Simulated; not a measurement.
A nudged elastic band was laid between two geometries of Al2ClH3N (7 atoms, charge -1, multiplicity 1).

The calculation used RKS B3LYP-D4/6-31G*.

```json
{
  "movable images": "5",
  "climbing image": "yes",
  "spring": "5.0 eV/Å²",
  "optimiser": "quadratic models (default)",
  "start path": "IDPP",
  "force threshold": "0.05 eV/Å",
  "iteration limit": "60",
  "end points": "relaxed"
}
```

Image 0:

```xyz
7
Properties=species:S:1:pos:R:3
N -2.339 0.589 0.193
Al -0.908 -0.170 -0.426
Al 1.569 -0.078 0.273
Cl -1.113 -1.517 -2.175
H -2.181 1.198 1.004
H 2.118 0.785 1.540
H 2.854 -0.807 -0.407
```

Image 6:

```xyz
7
Properties=species:S:1:pos:R:3
N -1.893 0.882 0.627
Al -0.813 -0.092 -0.303
Al 1.668 -0.101 0.286
Cl -1.269 -1.421 -2.056
H -2.894 0.925 0.419
H 2.346 0.695 1.526
H 2.855 -0.888 -0.498
```

What changes between the two ends?

No bond is made or broken. The dihedral H5–N1–Al2–Cl4 changes from 180 to 0° by way of a nearly straight angle H5–N1–Al2 (up to 169°), not by a turn about the bond.

Give the energies along the band, and the barrier.

The forces met the threshold. The highest image is number 3 of 0 to 6, 10.0 kJ/mol above the first end and 16.1 kJ/mol above the last; the last end lies 6.1 kJ/mol below the first. A vibrational analysis at the climbing image gives one clearly imaginary mode, 378i cm⁻¹: a first-order saddle point. Limits of this set-up: an anion without diffuse functions, the dipole of an ion depends on the origin.

```csv
image,path coordinate (Å),energy (kJ/mol),angle H5–N1–Al2 (°)
0,0.00,0.0,114
1,0.65,-0.1,117
2,1.31,-0.2,118
3,1.96,10.0,169
4,2.69,-6.3,125
5,3.41,-6.4,122
6,4.13,-6.1,122
```

What is the geometry of the highest image?


```xyz
7
Properties=species:S:1:pos:R:3
N -1.962 0.867 0.209
Al -0.865 -0.278 -0.320
Al 1.615 -0.181 0.226
Cl -1.370 -1.941 -1.717
H -2.492 1.584 0.668
H 2.234 -0.192 1.730
H 2.840 0.141 -0.796
```

What are the harmonic wavenumbers there?

378i, 42, 92, 136, 204, 306, 322, 405, 420, 520, 814, 1014, 1761, 1773, 3723 cm⁻¹.

The band took 31 iterations and roughly 6 core-minutes.

Run time: 6 min on 1 thread of Intel(R) Xeon(R) Platinum 8488C (Sapphire Rapids), on a shared host, peak memory 0.18 GiB.
